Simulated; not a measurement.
A set of 12 reactions (ligand exchange), with CCSD(T)/CBS values in kJ/mol:

| reaction | ΔE |
| --- | --- |
| `O[Si](O)(O)CF` + H₂Te → `O[Si](O)(O)[TeH]` + `CF` | -71.4 |
| `NBC[SiH2]Cl` + `O[SiH3]` → `NBO[SiH3]` + `C[SiH2]Cl` | -106.6 |
| `C[S][Zn][S]C` + H₂S → `C[S][Zn][SH]` + CH₃SH | -12.4 |
| `CS[Si]S` + NH₃ → `CS[Si]N` + H₂S | 1.8 |
| `C[CH2][Mg][O]C` + H–F → `C[CH2][Mg][F]` + CH₃OH | -57.9 |
| `CC[O][InH][CH3]` + CH₃NH₂ → `C[NH][InH][CH3]` + `CCO` | 22.2 |
| `[AlH2][InH][Cl]` + NH₃ → `[NH2][InH][Cl]` + `[AlH3]` | 38.5 |
| `B[SiH](N)F` + `[NH2][GeH2][OH]` → `[NH2][GeH2][O][SiH](N)F` + BH₃ | -169.4 |
| `N[SiH]([SiH3])Cl` + HBr → `N[SiH]([SiH3])Br` + HCl | -0.4 |
| `C[BH][GeH3]` + `BN` → `B[NH][GeH3]` + `BC` | -3.6 |
| `C[Si](N)(Cl)Cl` + H₂S → `C[Si](S)(Cl)Cl` + NH₃ | 4.9 |
| `[OH][Cd][SH]` + `CNC` → `C[N](C)[Cd][SH]` + H₂O | 26.8 |

Calculated with an electronic-structure code (gas phase, PBE0-D4/def2-TZVP geometries, no zero-point term in ΔE). CCSD(T)/CBS adds triple-zeta CCSD(T) − MP2 to the extrapolated MP2 energy (def2 sets, frozen cores). This one scheme is used for every species. Functionals use def2-TZVPP. B3LYP here is the variant with VWN-RPA as its local correlation; programs differ in this. def2 core potentials past Kr. For Br, Cd, Ge, In, Mg, Te outer-core shells are correlated without core-valence functions, which leaves a few kJ/mol of doubt a bond. Scalar relativity is left out up to krypton. Each species was taken in one conformer, which may not be the lowest.

Problem. Give the mean, mean absolute and largest difference (level minus CCSD(T)/CBS, kJ/mol) for: PBE-D4, r2SCAN-D4, PBE0-D4, B3LYP-D4, ωB97X-V, ωB97M-V, PBE0, B3LYP, HF/def2-TZVPP, MP2/def2-TZVPP, SCS-MP2/def2-TZVPP, HF/def2-QZVPP, MP2/CBS(def2), CCSD/CBS(def2). (An estimate is asked.)

Solution. The calculation gave: 
```json
{"level": "PBE-D4", "mean": "4.7", "mean absolute": "7.5", "largest": "24.3"}
{"level": "r2SCAN-D4", "mean": "1.7", "mean absolute": "3.5", "largest": "-7.3"}
{"level": "PBE0-D4", "mean": "2.7", "mean absolute": "5.0", "largest": "14.2"}
{"level": "B3LYP-D4", "mean": "0.8", "mean absolute": "3.1", "largest": "-7.9"}
{"level": "ωB97X-V", "mean": "0.1", "mean absolute": "3.9", "largest": "-9.6"}
{"level": "ωB97M-V", "mean": "0.0", "mean absolute": "3.1", "largest": "8.5"}
{"level": "PBE0", "mean": "3.2", "mean absolute": "6.0", "largest": "19.4"}
{"level": "B3LYP", "mean": "1.9", "mean absolute": "6.5", "largest": "11.3"}
{"level": "HF/def2-TZVPP", "mean": "-3.4", "mean absolute": "11.0", "largest": "-23.1"}
{"level": "MP2/def2-TZVPP", "mean": "-3.4", "mean absolute": "3.6", "largest": "-10.5"}
{"level": "SCS-MP2/def2-TZVPP", "mean": "-3.2", "mean absolute": "4.1", "largest": "-12.1"}
{"level": "HF/def2-QZVPP", "mean": "-3.8", "mean absolute": "11.8", "largest": "-24.2"}
{"level": "MP2/CBS(def2)", "mean": "-2.8", "mean absolute": "3.8", "largest": "-11.4"}
{"level": "CCSD/CBS(def2)", "mean": "0.0", "mean absolute": "1.7", "largest": "-3.9"}
```

The largest T1 diagnostic in the set is 0.015, for `[OH][Cd][SH]` (customary mark 0.02).

CCSD(T)/CBS is a level of theory with its own doubt, and the functionals carry their triple-zeta basis error, so these figures describe this set and don't rank the functionals.

Wall-clock times of runs on species here (2 to 14 atoms): PBE-D4/def2-TZVPP single point (44 runs), 0.2 to 13 s each on 2 to 4 threads, plus one NVIDIA H100 GPU for 4 of the runs; B3LYP-D4/def2-TZVPP single point (44 runs), 0.25 to 8.5 s each on 2 to 4 threads, plus one NVIDIA H100 GPU for 4 of the runs; wB97X-V/def2-TZVPP single point (44 runs), 0.4 to 14 s each on 2 to 4 threads, plus one NVIDIA H100 GPU for 4 of the runs; wB97M-V/def2-TZVPP single point (44 runs), 0.55 to 20 s each on 2 to 4 threads, plus one NVIDIA H100 GPU for 4 of the runs; MP2/def2-QZVPP single point (27 runs), 2.5 to 36 s each on 2 to 4 threads, plus one NVIDIA H100 GPU for 4 of the runs; PBE0-D4/def2-TZVP vibrational analysis (38 runs), 0.8 s to 3.4 min each on 2 to 4 threads, plus one NVIDIA H100 GPU for 2 of the runs. They ran on various AMD EPYC, Arm Neoverse and Intel Xeon processors (where recorded). Some hosts and some GPUs were shared with other jobs. The program was a development build.
